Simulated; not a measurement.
A geometry relaxed with PBE-D3(BJ)/def2-TZVP, charge 0, multiplicity 1:

```xyz
10

C     -1.6492    -0.6974     0.3489
C     -0.6456    -0.2326    -0.4107
C      0.6291     0.2331     0.1019
C      1.6565     0.7040    -0.6182
F      0.7505     0.1673     1.4569
H     -2.5840    -1.0329    -0.0993
H     -1.5595    -0.7531     1.4340
H     -0.7480    -0.1818    -1.4975
H      2.5776     1.0316    -0.1406
H      1.5727     0.7620    -1.7013
```

### Question
Write the SMILES and the bond lengths and angles.

### Answer
`C=CC(=C)F`
Bond lengths (Å): C1–C2 1.342, C1–H6 1.090, C1–H7 1.090, C2–C3 1.451, C2–H8 1.093, C3–C4 1.340, C3–F5 1.362, C4–H9 1.088, C4–H10 1.088. Angles (°): C2–C1–H6 121.0, C2–C1–H7 121.3, H6–C1–H7 117.7, C1–C2–C3 124.6, C1–C2–H8 120.6, C3–C2–H8 114.8, C2–C3–C4 126.6, C2–C3–F5 114.5, C4–C3–F5 118.9, C3–C4–H9 121.3, C3–C4–H10 119.6, H9–C4–H10 119.1.
